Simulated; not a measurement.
Reactions of BBrH$_{5}$NSSi, SMILES `NB(S)[SiH2]Br`.

Program: an electronic-structure code. Geometries: PBE0-D4/def2-TZVP. ΔE: electronic, gas phase. CCSD(T)/CBS adds triple-zeta CCSD(T) − MP2 to the extrapolated MP2 energy (def2 sets, frozen cores). This one scheme is used for every species. Functionals use def2-TZVPP. B3LYP here is the variant with VWN-RPA as its local correlation; programs differ in this. For Br outer-core shells are correlated without core-valence functions, which leaves a few kJ/mol of doubt a bond. Scalar relativity is left out up to krypton. One conformer a species, not always the lowest.

| reaction | B3LYP-D4 (eV) |
| --- | --- |
| `NB(S)[SiH2]Br` + CH₃OH → `COB(N)S` + `[SiH3]Br` | -1.10 |
| `NB(S)[SiH2]Br` + `FC1=CN1` → `Br[SiH2]C1=CN1` + `NB(F)S` | -2.54 |
| `NB(S)[SiH2]Br` + NH₃ → `NB(N)S` + `[SiH3]Br` | -0.77 |
| `NB(S)[SiH2]Br` + H–F → `NB(F)S` + `[SiH3]Br` | -1.33 |
| `NB(S)[SiH2]Br` → `NB(S)Br` + `[SiH2]` | 2.60 |
| `NB(S)[SiH2]Br` → `NBS` + `[SiH]Br` | 1.86 |
| `NB(S)[SiH2]Br` + `FCCl` → `NB(F)S` + `ClC[SiH2]Br` | -2.02 |
| `NB(S)[SiH2]Br` + `O[SiH3]` → `NB(S)O[SiH3]` + `[SiH3]Br` | -1.15 |
| `NB(S)[SiH2]Br` + `N[SiH3]` → `[SiH3]N[SiH2]Br` + `NBS` | -0.77 |
| `NB(S)[SiH2]Br` + `O[SiH3]` → `[SiH3]O[SiH2]Br` + `NBS` | -1.28 |

**Question.** Give the CCSD(T)/CBS values in the same order. (Estimate.)

**Answer.** Computed: -1.08, -2.65, -0.76, -1.24, 2.62, 1.95, -2.10, -1.12, -0.79, -1.27 eV.

Largest T1 diagnostic: 0.014, for `[SiH2]`.

Wall times of runs on species here (2 to 11 atoms): PBE0-D4/def2-TZVPP single point (21 runs), 0.15 to 4.8 s each on 2 to 4 threads; PBE0-D4/def2-TZVP vibrational analysis (18 runs), 0.9 s to 3.4 min each on 2 to 4 threads, plus one NVIDIA H100 GPU for 2 of the runs. They ran on various AMD EPYC, Arm Neoverse and Intel Xeon processors (where recorded). Some hosts and some GPUs were shared, so the times are rough. The program was a development build.
